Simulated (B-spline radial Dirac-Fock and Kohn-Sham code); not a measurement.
**Atomic seaborgium: differential elastic cross section for positrons at 2.77 keV**

Calculated with a radial atomic solver, using relativistic (Dirac) partial waves in the static field of the Dirac-Fock atom, without polarisation or absorption potentials.

```
θ (°)  dσ/dΩ (Å²/sr)
    0           80.0
  0.5           78.2
    1           73.4
    2           57.7
    4           26.8
    8           5.48
   12           1.72
   16          0.758
   24          0.258
   32          0.120
   45         0.0476
   60         0.0217
   75         0.0119
   90        0.00746
  105        0.00516
  120        0.00389
  135        0.00315
  150        0.00273
  165        0.00251
  180        0.00244
```

The total elastic cross section is 1.98 Å², the first transport cross section 0.121 Å² and the second, weighted with (3/2) sin²θ, 0.235 Å². The mean deflection is ⟨1 − cos θ⟩ = 0.0612, and 1.3 % of the collisions scatter beyond 90°.

Phase shifts modulo π (rad) for κ = −1 to −5: 0.895, -1.037, -0.131, 0.547, 1.061.
